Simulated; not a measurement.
A set of 12 reactions (redistribution), with CCSD(T)/CBS values in kJ/mol:

```csv
reaction,ΔE
`O[B](F)[InH2]` + `CO[SiH2]O[SiH3]` → `CO[SiH2]B(O)F` + `[SiH3][O][InH2]`,62.1
`S[SiH]1CC1` + `[F][Zr]([Cl])([Cl])[Cl]` → `Cl[SiH]1CC1` + `[F][Zr]([SH])([Cl])[Cl]`,32.2
`O=C[SiH](O)Cl` + `N=C([SiH3])S` → `O=C[SiH](O)S` + `N=C([SiH3])Cl`,43.9
`S[SiH2][SiH2]CCl` + `OCO[SiH3]` → `[SiH3][SiH2]CCl` + `OC(S)O[SiH3]`,93.5
`C=CB(N)CF` + `C=[CH][GeH3]` → `NBCF` + `C=[CH][GeH2][CH]=C`,9.4
`C[O][Ga]([NH2])[F]` + `[CH3][Sn]([CH3])([F])[Cl]` → `C[O][Ga]([NH2])[Cl]` + `[CH3][Sn]([CH3])([F])[F]`,-4.9
`C=C[Si](N)(N)Cl` + `CB(O)CO` → `C=C[Si](N)(O)Cl` + `CB(O)CN`,-55.4
`C[SiH]1[SiH2]B1[SiH3]` + `[CH3][GaH][SH]` → `C[SiH]1B[SiH2]1` + `[SiH3][CH2][GaH][SH]`,11.7
`C[SiH](O)C=O` + `[GeH3][SnH3]` → `C[SiH](O)[SnH3]` + `O=[CH][GeH3]`,48.6
`[NH2][AlH][CH2]Br` + `BCOC` → `C[O][AlH][NH2]` + `BCCBr`,-174.8
`C[CH2][Ge][OH]` + `NC(F)O[SiH2]F` → `C[CH2][Ge][NH2]` + `OC(F)O[SiH2]F`,12.2
`[SiH3][GeH2][SH]` + `FBO[SiH2][SiH3]` → `F[BH][GeH2][SH]` + `[SiH3]O[SiH2][SiH3]`,82.4
```

Computed with an electronic-structure code on PBE0-D4/def2-TZVP structures; ΔE is electronic, products minus reactants. CBS: MP2 limit from def2 TZ/QZ plus the TZ coupled-cluster correction, frozen cores. This one scheme is used for every species. Functionals use def2-TZVPP. B3LYP here is the variant with VWN-RPA as its local correlation; programs differ in this. Elements past krypton have def2 core potentials. For Br, Ga, Ge, In, Sn, Zr outer-core shells are correlated without core-valence functions, which leaves a few kJ/mol of doubt a bond. Scalar relativity is left out up to krypton. One conformer a species, not always the lowest. Close contacts that the SMILES don't draw, and that count in the energies: Br···Al 2.84 Å in `[NH2][AlH][CH2]Br`.

**Question.** Give the mean, mean absolute and largest difference (level minus CCSD(T)/CBS, kJ/mol) for: PBE-D4, r2SCAN-D4, PBE0-D4, ωB97M-V, B2PLYP, PBE, r2SCAN, B3LYP, CCSD/def2-TZVPP, CCSD(T)/def2-TZVPP, MP2/def2-QZVPP, SCS-MP2/def2-QZVPP, HF/CBS(def2), MP2/CBS(def2). (An estimate is asked.)

**Answer.** Computed: 
```csv
level,mean,mean absolute,largest
PBE-D4,1.9,6.7,19.2
r2SCAN-D4,1.7,3.1,9.1
PBE0-D4,2.7,3.9,12.6
ωB97M-V,2.1,3.2,8.4
B2PLYP,1.2,1.5,2.7
PBE,2.2,6.6,19.6
r2SCAN,1.7,3.2,9.1
B3LYP,2.0,2.8,7.0
CCSD/def2-TZVPP,0.7,1.5,7.6
CCSD(T)/def2-TZVPP,0.3,1.8,4.1
MP2/def2-QZVPP,0.0,2.6,-8.6
SCS-MP2/def2-QZVPP,-0.3,2.5,-7.1
HF/CBS(def2),2.7,6.8,17.8
MP2/CBS(def2),-0.1,2.5,-9.2
```

The largest T1 diagnostic in the set is 0.017, for `[F][Zr]([SH])([Cl])[Cl]` (customary mark 0.02).

CCSD(T)/CBS is a level of theory with its own doubt, and the functionals carry their triple-zeta basis error, so these figures describe this set and don't rank the functionals.

Wall-clock times of runs on species here (5 to 14 atoms): PBE-D4/def2-TZVPP single point (48 runs), 1.2 to 8 s each on 2 to 4 threads, plus one NVIDIA H100 GPU for 2 of the runs; r2SCAN-D4/def2-TZVPP single point (48 runs), 1.9 to 10 s each on 2 to 4 threads, plus one NVIDIA H100 GPU for 2 of the runs; wB97M-V/def2-TZVPP single point (48 runs), 4.5 to 22 s each on 2 to 4 threads, plus one NVIDIA H100 GPU for 2 of the runs; MP2/def2-QZVPP single point (47 runs), 4.1 to 51 s each on 2 to 4 threads, plus one NVIDIA H100 GPU for 5 of the runs; PBE0-D4/def2-TZVP relaxation (48 runs), 8 s to 3.1 min each on 2 to 4 threads, plus one NVIDIA H100 GPU for 5 of the runs; PBE0-D4/def2-TZVP vibrational analysis (27 runs), 66 s to 4.1 min each on 2 to 4 threads. They ran on various AMD EPYC, Arm Neoverse and Intel Xeon processors (where recorded). Some hosts and some GPUs were shared, and the program was a development build.
